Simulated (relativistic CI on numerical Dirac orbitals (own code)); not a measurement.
Radial Dirac CI calculation of F I.

Command:

```sh
python run_levels.py task.json out
```

Input:

```
atom F  Z=9  charge=0  electrons=9
nucleus A=19  rms_radius_fm=2.8976
hamiltonian dirac-coulomb  breit=off  qed=on  c_scale=1
orbitals kli  potential=per-configuration
slater_scale 1
correlation none
mixing on
grid step=0.0125 r_max=102.8
scf mixing=0.4 start=green max_iterations=150 tolerance=2e-08 node_fill=0.05
configurations
  [He] 2s2 2p5
  [He] 2s 2p6
  [He] 2s2 2p4 3s
  [He] 2s2 2p4 3p
  [He] 2s2 2p4 3d
end
```

Output:

```
SCF 1: [He] 2s2 2p5
 iter      energy (Ha)   residual   last orbital (Ha)
    1       -99.057702   4.21e-01     -1.13862
    2       -99.469959   1.16e-01     -0.81267
    3       -99.498695   1.24e-02     -0.71075
    4       -99.499301   1.20e-02     -0.73080
    5       -99.499592   1.49e-03     -0.72192
    6       -99.499580   1.14e-04     -0.72037
    7       -99.499581   4.33e-05     -0.72039
    8       -99.499582   1.45e-06     -0.72044
    9       -99.499582   3.46e-07     -0.72044
   10       -99.499582   3.65e-09     -0.72044
SCF 2: [He] 2s 2p6
 iter      energy (Ha)   residual   last orbital (Ha)
    1       -98.092990   4.62e-01     -1.13862
    2       -98.591838   1.10e-01     -0.78182
    3       -98.617020   1.23e-02     -0.68853
    4       -98.617568   1.29e-02     -0.70678
    5       -98.617955   1.58e-03     -0.69734
    6       -98.617954   3.25e-04     -0.69559
    7       -98.617957   6.38e-05     -0.69582
    8       -98.617957   9.05e-07     -0.69588
    9       -98.617957   8.69e-07     -0.69588
   10       -98.617957   8.23e-09     -0.69588
SCF 3: [He] 2s2 2p4 3s
 iter      energy (Ha)   residual   last orbital (Ha)
    1       -98.920258   2.66e-01     -0.19438
    2       -99.019616   9.82e-02     -0.17613
    3       -99.031895   1.45e-02     -0.16609
    4       -99.032968   2.63e-03     -0.16233
    5       -99.032973   1.09e-03     -0.16201
    6       -99.032977   1.05e-04     -0.16168
    7       -99.032977   4.19e-05     -0.16169
    8       -99.032976   7.24e-06     -0.16169
      ... 12 steps not shown
SCF 5: [He] 2s2 2p4 3d
 iter      energy (Ha)   residual   last orbital (Ha)
    1       -98.830249   2.33e-01     -0.05681
    2       -98.914248   8.62e-02     -0.05627
    3       -98.925766   2.04e-02     -0.05592
    4       -98.926472   7.04e-04     -0.05570
    5       -98.926491   6.32e-04     -0.05566
    6       -98.926506   7.87e-05     -0.05565
    7       -98.926506   1.57e-05     -0.05564
    8       -98.926506   1.09e-05     -0.05564
    9       -98.926506   7.34e-08     -0.05564
   10       -98.926506   3.00e-08     -0.05564
   11       -98.926506   1.09e-10     -0.05564
orbital energies (Ha): 1s -24.6640  2s -1.4243  2p1/2 -0.7227  2p3/2 -0.7204
configuration averages (Ha): Dirac-Coulomb, Breit, QED
  2s2 2p5                        -99.499582    0.000000    0.007305
  2s 2p6                         -98.617957    0.000000    0.007103
  2s2 2p4 3s                     -99.032976    0.000000    0.007349
  2s2 2p4 3p                     -98.973406    0.000000    0.007341
  2s2 2p4 3d                     -98.926506    0.000000    0.007341
levels: no., configuration, term, J, E (cm-1), weight
   1 2s2 2p5                2P*  3/2              0.0  1.00
   2 2s2 2p5                2P*  1/2            435.6  1.00
   3 2s2 2p4 3s             4P   5/2          90455.9  1.00
   4 2s2 2p4 3s             4P   3/2          90736.6  1.00
   5 2s2 2p4 3s             4P   1/2          90910.5  1.00
   6 2s2 2p4 3s             2P   3/2          93051.8  1.00
   7 2s2 2p4 3s             2P   1/2          93390.3  1.00
   8 2s2 2p4 3p             4P*  5/2         103200.8  0.98
   9 2s2 2p4 3p             4P*  3/2         103327.9  0.98
  10 2s2 2p4 3p             4P*  1/2         103434.4  0.99
  11 2s2 2p4 3p             4D*  7/2         103951.5  1.00
  12 2s2 2p4 3p             4D*  5/2         104135.5  0.91
  13 2s2 2p4 3p             4D*  3/2         104287.3  0.96
  14 2s2 2p4 3p             4D*  1/2         104375.2  0.99
lowest total energy -99.493414 Ha
end: converged
```

Against the reference input this run has: Breit term off. The reference run ends at -99.481976 Ha with Breit and QED terms.

With so few configurations and no correlation, terms lie too far apart (by 10 to 50 % or more near neutrality), their order can be wrong, and levels of other configurations are missing.

Run time about 0.17 s of CPU on one thread of Neoverse-N1 (shared host).
